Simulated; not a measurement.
`[CH3][SnH2][GeH3]` + `OC(F)(F)F` → `FC(F)(F)[O][GeH3]` + `[CH3][SnH3]` at 400 K and 1 bar (cleavage of the Ge–Sn bond).

Calculated with an electronic-structure code (gas phase, PBE0-D4/def2-TZVP geometries, no zero-point term in ΔE). CBS: MP2 limit from def2 TZ/QZ plus the TZ coupled-cluster correction, frozen cores. def2 core potentials past Kr. For Ge, Sn outer-core shells are correlated without core-valence functions, which leaves a few kJ/mol of doubt a bond. Scalar relativity is left out up to krypton. Each species was taken in one conformer, which may not be the lowest.

| species | CCSD(T)/CBS energy (Eh) | H − E (kJ/mol) | S (J/(mol·K)) |
| --- | --- | --- | --- |
| `[CH3][SnH2][GeH3]` | -2332.99556 | 226.6 | 411.3 |
| `OC(F)(F)F` | -413.21409 | 98.5 | 312.1 |
| `FC(F)(F)[O][GeH3]` | -2490.53861 | 144.6 | 395.4 |
| `[CH3][SnH3]` | -255.66383 | 170.6 | 309.1 |

H − E and S are ideal-gas, rigid-rotor, harmonic terms from PBE0-D4/def2-TZVP, for one conformer and one mirror image of each species. 1 Eh = 2625.50 kJ/mol, R = 8.31446 J/(mol·K).

Question: By hand: ΔE, ΔH, ΔS and ΔG.

Answer: ΔE = (-2490.53861) + (-255.66383) − (-2332.99556) − (-413.21409) = 0.00721 Eh = 18.9 kJ/mol. Δ(H − E) = 144.6 + 170.6 − 226.6 − 98.5 = -9.9, so ΔH = 9.0 kJ/mol. ΔS = 395.4 + 309.1 − 411.3 − 312.1 = -18.9 J/(mol·K). ΔG = 9.0 − 400 × (-18.9)/1000 = 16.6 kJ/mol.

Question: By hand: the equilibrium constant, and the temperature at which ΔG would vanish if ΔH and ΔS stayed fixed.

Answer: log₁₀ K = −ΔG/(RT ln 10) = -2.2. ΔH and −TΔS have one sign here, so there is no such temperature.

TΔS isn't small against ΔH here. A doubt of 5 kJ/mol in ΔE shifts log₁₀ K by 0.7 here. Other conformers and mirror images would add mixing entropy, several J/(mol·K) or more a flexible species. Modes under 60 cm⁻¹, often nearly free rotors, make the harmonic entropy too high. These are equilibria of isolated gas molecules and say nothing of rates. Largest T1 diagnostic: 0.012 (customary marks: 0.02 for closed shells, 0.045 for open ones).

Wall times of runs on species here (6 to 11 atoms): PBE0-D4/def2-TZVP relaxation (4 runs), 4.8 to 54 s each; PBE0-D4/def2-TZVP vibrational analysis (4 runs), 30 s to 3.1 min each. They ran on 2 to 4 threads of AMD EPYC 9R45 or Arm Neoverse V1 (where recorded). Some hosts were shared with other jobs. The program was a development build.
